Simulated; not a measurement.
Isolated molecules relaxed with PBE0-D4/def2-TZVP; ΔE leaves out vibrations. CCSD(T)/CBS adds triple-zeta CCSD(T) − MP2 to the extrapolated MP2 energy (def2 sets, frozen cores). Functionals use def2-TZVPP. For Ge outer-core shells are correlated without core-valence functions, which leaves a few kJ/mol of doubt a bond. Scalar relativity is left out up to krypton. One conformer a species, not always the lowest.

Consider the isomerisation: `OB/C=[N]/[GeH3]` → `OC1N[B]1[GeH3]`.

CCSD(T)/CBS gives +137.5 kJ/mol.

(1) Another level gave +150.2 kJ/mol. Which?
A. B2PLYP/def2-TZVPP
B. ωB97M-V/def2-TZVPP
C. r2SCAN/def2-TZVPP
D. SCS-MP2/def2-TZVPP

Largest T1 diagnostic among the species: 0.014.

## Answers

(1) D. SCS-MP2/def2-TZVPP 150.2, ωB97M-V 130.6, B2PLYP 145.8, r2SCAN 123.7 kJ/mol.

In def2-TZVPP, CCSD(T) changes the Hartree–Fock value by −35.4 kJ/mol (the triples alone add −1.5 kJ/mol) and MP2 changes it by −40.2 kJ/mol.

CCSD(T)/CBS has its own doubt, a few kJ/mol and more with outer-core shells, so smaller differences from it don't rank the levels.

Wall times of runs on species here (11 atoms): PBE0-D4/def2-TZVPP single point (2 runs), 2.8 to 3.2 s each; CCSD(T)/def2-TZVPP single point (2 runs), 3.7 to 4 min each. They ran on 4 threads of Arm Neoverse V1 or Arm Neoverse V2. The hosts were shared, and the program was a development build.
